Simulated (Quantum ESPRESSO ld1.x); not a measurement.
Species: No4+. Configuration: [Xe] 4f14 5d10 5f12 6s1 6p6 7s1 (not the ground configuration).

All-electron calculation, scalar-relativistic Kohn-Sham, PBE, spin-unpolarised, spherical densities, point nucleus. Program: ld1.x of Quantum ESPRESSO 7.5.

Energy parts (eV):
part                      energy
total                  -995561.3
kinetic                1239195.9
electron-nucleus      -2578547.9
Hartree                 359300.3
exchange-correlation    -15509.7

Orbitals (lengths in bohr, moments of r in powers of bohr):
orbital,occ.,eigenvalue (eV),<r>
1s,2,-150533,0.01157
2s,2,-29373.1,0.04856
2p,6,-23311.5,0.04692
3s,2,-7690.38,0.1258
3p,6,-6048.82,0.1329
3d,10,-4865.32,0.1216
4s,2,-2111.50,0.2698
4p,6,-1578.76,0.2959
4d,10,-1127.65,0.3056
4f,14,-677.384,0.2945
5s,2,-531.998,0.5444
5p,6,-360.251,0.6203
5d,10,-203.898,0.7122
6s,1,-116.883,1.166
6p,6,-74.5477,1.438
5f,12,-60.5000,0.9577
6d,0,-39.0054,1.987
7s,1,-37.4737,2.583
7p,0,-27.4883,3.200

The highest occupied level is 7s at -37.474 eV. The configuration is held as typed, so some empty levels lie below it. Summed over all electrons, <r^2> = 48.41 bohr^2, which gives a Langevin (diamagnetic) susceptibility term of -38.3 x 10^-6 cm^3/mol.

Time and hardware: the calculation behind this took 2 s on one thread (processor not recorded).
